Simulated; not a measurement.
Z-matrix (Å, degrees):
```
Si
O 1 1.642
C 1 1.854 2 121.2
N 1 1.695 2 108.7 3 -135.9
Si 1 2.257 2 121.7 3 65.9
H 2 0.959 1 115.1 3 -81.0
H 3 1.091 1 115.2 2 1.3
H 3 1.089 1 121.8 2 -137.4
H 4 1.005 1 120.8 2 146.0
H 4 1.006 1 122.7 2 -57.5
H 5 1.486 1 121.5 2 154.6
H 5 1.488 1 127.1 2 -14.5
```

The species carries charge 0 and has multiplicity 1.

**Question.** List the PBE0/def2-TZVPP orbital energies in eV. (Best estimate.)

**Answer.** The calculation gave: Occupied: -1803.06, -1802.10, -522.79, -391.03, -277.57, -145.25, -144.46, -99.94, -99.91, -99.90, -99.13, -99.10, -99.09, -28.23, -23.97, -19.48, -15.50, -14.28, -14.06, -12.98, -11.97, -11.29, -10.70, -9.85, -9.44, -8.27, -7.62, -6.11. Lowest empty: 0.06, 0.12, 1.00, 1.26, 1.61, 1.77, 2.54, 2.71.
